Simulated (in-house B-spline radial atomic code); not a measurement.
How numerical settings move a run on the radium ion Ra⁺, [Rn] 7s1. Computed with an all-electron radial atomic-structure program (B-spline basis): Dirac-Kohn-Sham PBE, spherical fractional occupations, Fermi nucleus of rms radius 5.7211 fm.

Command:
```bash
python run_scf.py task.json out
```
Settings of the sound reference run:
```
Z                88
electrons        87
configuration    [Rn] 7s1
hamiltonian      dirac
method           pbe,pbe
spin_polarised   False
nucleus          fermi
rms_radius       5.7211
mass_number      226
atomic_mass      226.0254
speed_of_light   137.036
knot_spacing     0.22
spline_order     8
gauss_points     12
box_radius       35.29
max_iterations   70
damping          0.5
damped_steps     3
diis_vectors     10
tolerance        1e-08
start            Thomas-Fermi
```

Run time, properties included: 1.8 s on 1 thread of Arm Neoverse V1, on a shared host.

It converges in 10 iterations to -25038.522124 hartree, with 7s1/2 at -7.69173 eV. The other runs change the listed settings, some to values that make no sense; their results aren't properties of the atom or ion. Radii are in bohr (the nuclear one in fm), a minus after a letter asks for a j subshell, and «unchanged» means within 1e-8 hartree. The run stops when the residual is below 10 × tolerance × max(1, Z/10), or a noise floor if that is larger, and the energy moves by less than 1e-8 × √|E| hartree; so very loose and very tight tolerances often act alike.

```tsv
changed settings	outcome
knot_spacing = 2, box_radius = 141.16, first_knot = 0.00114, max_iterations = 75, tolerance = 1e-10	converged in 10 iterations, energy +7.19e+03 hartree from the reference, 7s1/2 level +2.6e+00 eV
spline_order = 10	converged in 10 iterations, energy -1.98e-06 hartree from the reference, 7s1/2 level -9.2e-06 eV
spline_order = 6	converged in 10 iterations, energy +3.92e-05 hartree from the reference, 7s1/2 level +5.7e-06 eV
first_knot = 1.14e-06, max_iterations = 5, damped_steps = 8	not converged after 5 iterations, last residual 6.9e-03, last energy +2.39e-04 hartree from the reference
spline_order = 5	converged in 10 iterations, energy +8.11e-04 hartree from the reference, 7s1/2 level +7.4e-06 eV
gauss_points = 6	converged in 10 iterations, energy +5.80e-08 hartree from the reference
damped_steps = 1	converged in 9 iterations, energy unchanged, 7s1/2 level -2.5e-06 eV
spline_order = 3	converged in 10 iterations, energy +1.03e+00 hartree from the reference, 7s1/2 level +7.6e-03 eV
spline_order = 7	converged in 10 iterations, energy -3.16e-06 hartree from the reference, 7s1/2 level -1.1e-05 eV
spline_order = 10, gauss_points = 6, first_knot = 1.14e-06, max_iterations = 60, diis_vectors = 0	converged in 15 iterations, energy +1.04e-07 hartree from the reference, 7s1/2 level +8.2e-06 eV
gauss_points = 3	converged in 10 iterations, energy +1.33e-02 hartree from the reference, 7s1/2 level -2.9e-05 eV
gauss_points = 16	converged in 10 iterations, energy unchanged
electrons = 90, configuration = [Rn] 7s1 8s3, max_iterations = 60	stopped with error: shell 8s holds at most 2 electrons
damped_steps = 8	converged in 12 iterations, energy unchanged, 7s1/2 level -9.4e-06 eV
```

Task: What happens with spline_order = 4?

Result: Converged in 10 iterations, energy +2.22e-02 hartree from the reference, 7s1/2 level +2.4e-04 eV.

Task: What happens with damped_steps = 0?

Result: Converged in 9 iterations, energy unchanged, 7s1/2 level -3.3e-06 eV.

Task: What happens with damped_steps = 30?

Result: Converged in 17 iterations, energy unchanged.

Task: What happens with max_iterations = 3, damping = 0, diis_vectors = 4, tolerance = 0.01?

Result: Not converged after 3 iterations, last residual 9.0e-02, last energy +1.17e-01 hartree from the reference.
